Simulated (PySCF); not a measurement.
Run record: geometry optimisation, `F/C=C\[SiH2]O[SiH3]`.

Method: PBE0-D3(BJ)/def2-SVP geometry optimisation, gas phase (PySCF 2.14.0). Start geometry: GFN2-xTB. The command runs a driver script over a list of jobs; the input below is this job's line of settings and its coordinates in Å.

Command:
```bash
OMP_NUM_THREADS=1 python probes_run.py task.json out
```

Input:
```
{"job": {"xc": "PBE0", "basis": "def2-SVP", "d3": "d3bj", "grid": 1, "shake": 0.01, "kind": "geom"}, "charge": 0, "multiplicity": 1}
F      3.333220    -0.210850     0.726220
C      2.752060    -0.069180    -0.501720
C      1.430090    -0.059870    -0.680450
Si     0.240240    -0.209930     0.736500
O     -1.271570    -0.163400     0.066430
Si    -2.659930     0.236420    -0.661320
H      3.531970     0.018150    -1.261290
H      1.111490     0.046840    -1.692050
H      0.292460    -1.512050     1.409810
H      0.324550     0.914130     1.672240
H     -2.781300    -0.674210    -1.793850
H     -3.703890     0.028180     0.338240
H     -2.593580     1.638890    -1.091600
```

Output:
```
step   0  E = -833.62417079  max force = 0.025007
step   1  E = -833.63076739  max force = 0.005291
step   2  E = -833.62972073  max force = 0.014266
step   3  E = -833.63088410  max force = 0.006582
step   4  E = -833.63117881  max force = 0.003390
step   5  E = -833.63123870  max force = 0.001006
step   6  E = -833.63126889  max force = 0.001072
step   7  E = -833.63131663  max force = 0.001123
step   8  E = -833.63135872  max force = 0.000988
step   9  E = -833.63142103  max force = 0.000828
step  10  E = -833.63149057  max force = 0.000532
step  11  E = -833.63162617  max force = 0.002249
step  12  E = -833.63164499  max force = 0.000690
step  13  E = -833.63170292  max force = 0.000709
step  14  E = -833.63171253  max force = 0.000341
optimisation converged
```

Energies in Eh; «max force» is the largest Cartesian gradient component in Eh/bohr.

At which steps does the energy rise by more than 1e-5 Eh?

At step 2 (+1.05 mEh).

How much energy does the optimisation release, in eV?

E(step 0) − E(last step) = 0.007542 Eh, which is 0.205 eV.

Summary of the converged run: final energy -833.63171 Eh after 14 steps; dipole 1.55 D.

How long does this job take on one thread of an Arm Neoverse V1, shared host? And the peak memory of the process?

About 1.7 min, with 0.53 GiB resident at the peak, the Python interpreter and its libraries included.
Labels such as C1 count atoms from 1, the log's own numbers from 0.
